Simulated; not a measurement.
Species: neutral bismuth. Configuration: [Xe] 4f14 5d9.5 6s2 6p3 6d0.5 (fractional occupations, a model configuration).

Calculated with a radial shooting solver on a logarithmic mesh with Libxc functionals: scalar-relativistic Kohn-Sham, PBE, spin-polarised, spherical densities, finite nucleus; open shells are filled with parallel spins first (spin-orbit coupling, left out, can overturn this in heavy ions); Fermi nuclear charge, rms radius 5.5211 fm.

Energy parts (eV):
| part | energy |
|---|---|
| total | -585692.18 |
| kinetic | 663815.72 |
| electron-nucleus | -1463183.27 |
| Hartree | 224404.20 |
| exchange-correlation | -10728.83 |

Orbitals (lengths in bohr, moments of r in powers of bohr; r(90%) holds 90 % of the orbital's charge):
1s up: occ. 1; eigenvalue (eV) -90622.55; r(90%) 0.0290; <r^4> 3.330e-07
1s down: occ. 1; eigenvalue (eV) -90622.50; r(90%) 0.0290; <r^4> 3.330e-07
2s up: occ. 1; eigenvalue (eV) -16288.41; r(90%) 0.103; <r^4> 0.00004781
2s down: occ. 1; eigenvalue (eV) -16288.34; r(90%) 0.103; <r^4> 0.00004781
2p up: occ. 3; eigenvalue (eV) -13940.27; r(90%) 0.0988; <r^4> 0.00003998
2p down: occ. 3; eigenvalue (eV) -13940.20; r(90%) 0.0988; <r^4> 0.00003998
3s up: occ. 1; eigenvalue (eV) -3936.020; r(90%) 0.252; <r^4> 0.001711
3s down: occ. 1; eigenvalue (eV) -3935.972; r(90%) 0.252; <r^4> 0.001711
3p up: occ. 3; eigenvalue (eV) -3264.755; r(90%) 0.260; <r^4> 0.001919
3p down: occ. 3; eigenvalue (eV) -3264.701; r(90%) 0.260; <r^4> 0.001919
3d up: occ. 5; eigenvalue (eV) -2588.984; r(90%) 0.244; <r^4> 0.001474
3d down: occ. 5; eigenvalue (eV) -2588.917; r(90%) 0.244; <r^4> 0.001474
4s up: occ. 1; eigenvalue (eV) -907.4898; r(90%) 0.540; <r^4> 0.03703
4s down: occ. 1; eigenvalue (eV) -907.3941; r(90%) 0.540; <r^4> 0.03703
4p up: occ. 3; eigenvalue (eV) -687.4293; r(90%) 0.583; <r^4> 0.04985
4p down: occ. 3; eigenvalue (eV) -687.3347; r(90%) 0.583; <r^4> 0.04984
4d up: occ. 5; eigenvalue (eV) -435.4248; r(90%) 0.628; <r^4> 0.06648
4d down: occ. 5; eigenvalue (eV) -435.3159; r(90%) 0.628; <r^4> 0.06643
5s up: occ. 1; eigenvalue (eV) -162.9260; r(90%) 1.18; <r^4> 0.8527
5s down: occ. 1; eigenvalue (eV) -162.4872; r(90%) 1.18; <r^4> 0.8507
4f up: occ. 7; eigenvalue (eV) -157.9491; r(90%) 0.698; <r^4> 0.1039
4f down: occ. 7; eigenvalue (eV) -157.8176; r(90%) 0.697; <r^4> 0.1036
5p up: occ. 3; eigenvalue (eV) -100.9994; r(90%) 1.36; <r^4> 1.501
5p down: occ. 3; eigenvalue (eV) -100.5071; r(90%) 1.36; <r^4> 1.491
5d up: occ. 5; eigenvalue (eV) -31.8550; r(90%) 1.84; <r^4> 5.051
5d down: occ. 4.5; eigenvalue (eV) -31.1254; r(90%) 1.82; <r^4> 4.805
6s up: occ. 1; eigenvalue (eV) -18.3174; r(90%) 3.08; <r^4> 39.15
6s down: occ. 1; eigenvalue (eV) -16.4668; r(90%) 3.06; <r^4> 38.26
6p up: occ. 3; eigenvalue (eV) -7.7050; r(90%) 4.18; <r^4> 132.5
6p down: occ. 0; eigenvalue (eV) -5.6553; r(90%) 4.28; <r^4> 144.0
6d up: occ. 0.5; eigenvalue (eV) -0.4415; r(90%) 17.7; <r^4> 39400

The highest occupied level is 6d up at -0.441 eV. The configuration is held as typed, so some empty levels lie below it. Spin moment in Bohr magnetons: 4. The electron density at the nucleus is 3.213e+06 e/bohr^3 (large components only). The spin density at the nucleus is -19.02 e/bohr^3 (1s -1.02, 2s -0.33, 3s 0.35, 4s 0.89, 5s -2.92, 6s -15.99). The density falls to 0.001 e/bohr^3 at r = 4.62 bohr.

Run time: the run behind this took 0.25 s of wall time on one thread (processor not recorded).
